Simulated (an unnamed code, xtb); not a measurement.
One start, two levels: C2H7ClSi (intended: SMILES [SiH3]CCCl), all coordinates scaled by 0.85.

```xyz
11

Si     0.0592    -0.8809     0.8864
C      0.2930    -0.1814    -0.5288
C     -0.1396     1.0432    -0.5458
Cl    -1.6560     1.0951    -0.5303
H      0.5286    -2.0387     0.8576
H      0.6352    -0.2206     1.7776
H     -1.1647    -0.9375     1.1334
H     -0.1360    -0.6860    -1.2014
H      1.2206    -0.1833    -0.7027
H      0.2014     1.5262     0.1906
H      0.1583     1.4639    -1.3363
```
Charge 0, spin multiplicity 1.

With GFN2-xTB (xtb) the first stationary point (minimum) lies 877.3 kJ/mol below the start; the intended bonds are there; point group C1.

What does PBE0/def2-TZVP, restricted as run in the unnamed code give from the same start?

The same connectivity: the first stationary point (minimum) lies 786.3 kJ/mol below the start; the intended bonds are there; point group C1.
Bond lengths (Å): Si1–C2 1.888, Si1–H5 1.488, Si1–H6 1.489, Si1–H7 1.483, C2–C3 1.513, C2–H8 1.094, C2–H9 1.097, C3–Cl4 1.790, C3–H10 1.090, C3–H11 1.090; angles (°): C2–Si1–H5 108.4, C2–Si1–H6 109.4, C2–Si1–H7 112.5, H5–Si1–H6 108.7, H5–Si1–H7 108.5, H6–Si1–H7 109.3, Si1–C2–C3 115.6, Si1–C2–H8 109.0, Si1–C2–H9 107.5, C3–C2–H8 110.1, C3–C2–H9 107.9, H8–C2–H9 106.5, C2–C3–Cl4 112.0, C2–C3–H10 111.7 (the first ones only). PBE0: Another start of this set ends 38.33 kJ/mol lower at this level (C[SiH2]CCl; C1). Bonds are judged by distance (1.2 times the sum of covalent radii, 1.32 for bridging hydrogen, 1.5 where pieces are held stiffly; atoms across a flat four-ring of two O, N, S or halogen bridges, and doubly bridged s-block atoms, are not joined).
